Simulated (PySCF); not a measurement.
**Cu(acnac)(AsMe3): computed shieldings and shifts**

Cu(acnac)(AsMe3), C8H17AsCuNO, point group C1.

Bonds: Cu1-O2, Cu1-N8, Cu1-As17, O2-C3, C3-C4, C3-C5, C5-C6, C6-C7, C6-N8, As17-C18, As17-C19, As17-C20. C4 carries H9, H10, H11; C5 carries H12; C7 carries H13, H14, H15; N8 carries H16; C18 carries H21, H22, H23; C19 carries H24, H25, H26; C20 carries H27, H28, H29.

GIAO calculations in PySCF on the PBE0-D3(BJ)/def2-SVP structure: isolated species, non-relativistic, equivalent atoms averaged; basis pcSseg-1 (pcSseg-2 on Cu).

(1) Give the isotropic shieldings (ppm) with B3LYP, PBE, PBE0.

(2) And the chemical shifts, against references computed in the same way?

(3) Which part of the shielding of As17 depends on the functional?

Results:

(1) 
| atoms | environment | B3LYP | PBE | PBE0 |
| --- | --- | --- | --- | --- |
| As17 | arsenic bonded to 3 C, Cu | 1328 | 1314 | 1395 |
| Cu1 | Cu bonded to As, N, O | 788 | 528 | 823 |
| O2 | oxygen bonded to C, Cu | -42.4 | -43.9 | -36.6 |
| N8 | nitrogen bonded to C, Cu, H | 71.8 | 74.4 | 77.5 |
| C3 | carbon bonded to 2 C, O | -11.1 | -2.6 | -5.0 |
| C6 | carbon bonded to 2 C, N | 5.1 | 15.0 | 11.4 |
| C5 | carbon bonded to 2 C, H | 81.1 | 81.0 | 86.6 |
| C4 | carbon bonded to C, 3 H | 148.9 | 150.0 | 154.3 |
| C7 | carbon bonded to C, 3 H | 149.5 | 150.4 | 154.9 |
| C18/C19/C20 | carbon bonded to As, 3 H | 163.6 | 163.4 | 170.1 |
| H16 | hydrogen on a nitrogen bonded to C, Cu | 25.38 | 24.94 | 25.27 |
| H12 | hydrogen on a carbon bonded to 2 C | 26.65 | 26.25 | 26.47 |
| H9/H10/H11 | hydrogen on a carbon bonded to C | 29.58 | 29.39 | 29.45 |
| H13/H14/H15 | hydrogen on a carbon bonded to C | 29.60 | 29.41 | 29.48 |
| H21/H22/H23/H24/H25/H26/H27/H28/H29 | hydrogen on a carbon bonded to As | 30.26 | 30.04 | 30.15 |
| HOMO–LUMO gap (eV) | – | 4.64 | 2.69 | 5.08 |

(2) 
| atoms | nucleus, reference | B3LYP | PBE | PBE0 |
| --- | --- | --- | --- | --- |
| As17 | 75As, AsH3 | 536 | 557 | 515 |
| O2 | 17O, H2O | 376.4 | 378.5 | 371.2 |
| N8 | 15N, NH3 | 191.7 | 190.7 | 188.1 |
| C3 | 13C, TMS | 190.3 | 182.6 | 189.4 |
| C6 | 13C, TMS | 174.2 | 165.0 | 173.0 |
| C5 | 13C, TMS | 98.1 | 99.1 | 97.8 |
| C4 | 13C, TMS | 30.3 | 30.1 | 30.1 |
| C7 | 13C, TMS | 29.8 | 29.6 | 29.5 |
| C18/C19/C20 | 13C, TMS | 15.6 | 16.6 | 14.3 |
| H16 | 1H, TMS | 6.01 | 6.25 | 6.00 |
| H12 | 1H, TMS | 4.73 | 4.95 | 4.80 |
| H9/H10/H11 | 1H, TMS | 1.80 | 1.81 | 1.81 |
| H13/H14/H15 | 1H, TMS | 1.78 | 1.79 | 1.79 |
| H21/H22/H23/H24/H25/H26/H27/H28/H29 | 1H, TMS | 1.12 | 1.16 | 1.12 |

(3) Diamagnetic: B3LYP 2881, PBE 2881, PBE0 2881 ppm; paramagnetic: B3LYP -1553, PBE -1568, PBE0 -1486 ppm. The diamagnetic part, set mainly by inner electrons, hardly moves; the paramagnetic part goes with low-lying magnetically allowed excitations and carries the spread.

Relativistic effects, spin–orbit coupling among them, are left out; they matter for As and for the light atoms bonded to it. Unscaled 17O shifts of doubly bonded oxygen tend to come out too high, by tens of ppm or more. Experimental scales use liquid or dissolved standards, which lie at an offset from isolated NH3 (liquid NH3: subtract about 20 ppm) and H2O (liquid H2O: subtract about 36 ppm). Unscaled 15N shifts of sp2 nitrogen often come out too high even then, by a few to some tens of ppm.

Wall time of the runs with 29 atoms in the input: B3LYP/pcSseg-1 Cu:pcSseg-2 NMR shielding, 80 s; PBE0/pcSseg-1 Cu:pcSseg-2 NMR shielding, 1.8 min; PBE/pcSseg-1 Cu:pcSseg-2 NMR shielding, 1.9 min. They ran on 2 threads of Intel Xeon 6975P-C. This isn't a like-for-like benchmark. The hosts were shared with other jobs.
